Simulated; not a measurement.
Ideal-gas functions of `CB1O[SiH2]1` at 500 K and 1 bar, from a frequency run at PBE0-D4/def2-TZVP.

Molar mass 71.95 g/mol, point group Cs (symmetry number 1), electronic degeneracy 1, moments of inertia 27.556, 138.427, 156.959 u Å². Harmonic wavenumbers (cm⁻¹, unscaled): 81, 254, 259, 525, 525, 609, 643, 729, 840, 854, 967, 1074, 1305, 1427, 1443, 1479, 2227, 2241, 3044, 3117, 3133.

Use S(trans) = R[1.5 ln M + 2.5 ln T − 1.1517]; rotational temperatures θ = 24.2544 K / I; S(rot) = R[ln(√π/σ · √(T³/θAθBθC)) + 1.5]; for each mode x = 1.438777 ν̃/T, S = R[x/(eˣ − 1) − ln(1 − e⁻ˣ)] and H = RT x/(eˣ − 1); 1 cm⁻¹ = 0.0119627 kJ/mol; R = 8.31446 J/(mol·K).

Q: By hand: the entropy, in J/(mol·K).

A: Translation 172.9. Rotation: θ = 0.8802, 0.1752, 0.1545 K, giving 110.3. Vibration, mode by mode: 20.44, 11.10, 10.95, 5.63, 5.63, 4.64, 4.29, 3.53, 2.74, 2.66, 2.06, 1.61, 0.94, 0.71, 0.68, 0.63, 0.10, 0.10, 0.01, 0.01, 0.01, in all 78.5. Electronic 0.0. Sum 361.7 J/(mol·K).

Q: By hand: H − E and G − E in kJ/mol, counted from the electronic energy.

A: Zero-point energy ½ × 26776 × 0.0119627 = 160.2; thermal vibration 21.7; translation, rotation and pV give 4 RT = 16.6. H − E = 198.5 kJ/mol, and G − E = 198.5 − 500 × 361.7/1000 = 17.7 kJ/mol.

Vibration gives 22 % of the entropy, 20.4 J/(mol·K) of it from the mode under 150 cm⁻¹: soft modes count most, and the harmonic formula is weakest for them.

Wall-clock times of runs on this molecule (9 atoms): PBE0-D4/def2-TZVP relaxation, 32 s; PBE0-D4/def2-TZVP vibrational analysis, 90 s. They ran on 2 threads of Arm Neoverse V2. The hosts were shared, and the program was a development build.
